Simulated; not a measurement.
Born–Oppenheimer molecular dynamics of AsGeH₇ (9 atoms, charge 0, multiplicity 1). It starts at the highest image of a converged band. Of that band: The profile has 2 maxima (images 7, 9) with wells between them (image 8): this band takes more than one step, which may be the mechanism or a detour left from its start path. Neighbouring images differ by up to 2.5 eV, so the band resolves the path poorly. A vibrational analysis at the climbing image gives one clearly imaginary mode, 1198i cm⁻¹: a first-order saddle point.

Computed with an electronic-structure code, RKS PBE0-D4/def2-SVP.

- ensemble: NVE (velocity Verlet)
- time step: 0.5 fs
- steps asked: 200
- starting velocities drawn for: 100 K
- seed: 11510

First frame:

```xyz
9
Properties=species:S:1:pos:R:3
Ge -0.860 0.938 -0.259
H -0.890 -0.918 -0.018
H -1.879 0.784 -1.415
H -1.572 1.371 1.034
H 0.126 2.032 -0.712
H -0.303 -1.565 0.464
As 1.236 -0.698 0.715
H 2.768 -0.912 0.954
H 1.375 -1.032 -0.763
```

(1) How far do the bonds stretch over the last three quarters of this one trajectory? (Pairs bonded in most of those frames.)

Results:

(1) 
```csv
bond,mean (Å),spread (Å),shortest,longest
Ge1–H2,1.569,0.122,1.39,1.75
Ge1–H3,1.550,0.015,1.52,1.58
Ge1–H4,1.535,0.015,1.51,1.57
Ge1–H5,1.539,0.026,1.49,1.58
H6–As7,1.571,0.110,1.39,1.75
As7–H8,1.549,0.040,1.46,1.62
As7–H9,1.533,0.035,1.47,1.59
```

Mean temperature of the second half: 1744 K. The conserved energy stayed within 0.46 meV per atom of its start (net change -0.2 meV per atom), so the integration is sound. The system heated up, since it started high on the potential surface and ran downhill. A run of 0.1 ps of so small a system gives no equilibrium averages. The orbitals stay closed-shell, which can raise the energy where a bond breaks towards radicals; this wasn't checked here.

Run time: 8 min on 2 threads of Arm Neoverse V1, with other jobs on the host, peak memory 0.22 GiB.
